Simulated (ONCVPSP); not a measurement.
# PBEsol ONCV dataset for berkelium, scalar-relativistic all-electron reference.

```json
{
 "Element": "berkelium (Bk)",
 "Generator": "ONCVPSP 4.0.1",
 "Type": "optimised norm-conserving Vanderbilt (ONCV)",
 "Functional": "PBEsol",
 "Relativity": "scalar-relativistic",
 "Frozen core": "[Xe] 4f14 5d10",
 "Valence charge": "19",
 "Reference configuration": "5f9 6s2 6p6 7s2",
 "Partial waves": "6s+7s: rc 2.40 bohr, ncon 5, nbas 9, qcut 6.3 1/bohr, 2 projectors; 6p: rc 2.25 bohr, ncon 4, nbas 7, qcut 5.4 1/bohr, 2 projectors, debl 3.8 Ha; d scattering state at 0.46 Ha: rc 2.15 bohr, ncon 5, nbas 8, qcut 4.9 1/bohr, 1 projector; 5f: rc 1.10 bohr, ncon 4, nbas 7, qcut 11.1 1/bohr, 2 projectors, debl 2.7 Ha",
 "Local potential": "polynomial inside 1.05 bohr (lpopt 5, dvloc0 6 Ha)",
 "Core correction": "none"
}
```

In the d channel the program set the typed energies aside and used 0.050 Ha.

Problem. Does the generator finish with these settings?

Solution. Yes, a potential is produced and its reference levels are reproduced.

Problem. Estimate the cutoffs (Ha) at which the residual kinetic energy of the hardest occupied pseudo-wave falls to 1 and 0.1 mHa per electron.

Solution. 89 Ha and 160 Ha.

Problem. Does the potential have ghost states?

Solution. Ghosts flagged at negative energy: s at -175.8 eV; GHOST(+) flagged for p at 50.1 eV. A true bound ghost makes a file unfit for plane-wave use.

Problem. Which valence shell sets the plane-wave cutoff?

Solution. 5f: 89 Ha for 1 mHa per electron, against 13 Ha for 6s.

Its largest configuration-test error is -13 meV (5f9 6s2 6p6 7s0). 2 of 4 tests not solved or not reliable.

Cost: the ONCVPSP run behind this took 6.2 s on one thread (processor not recorded).
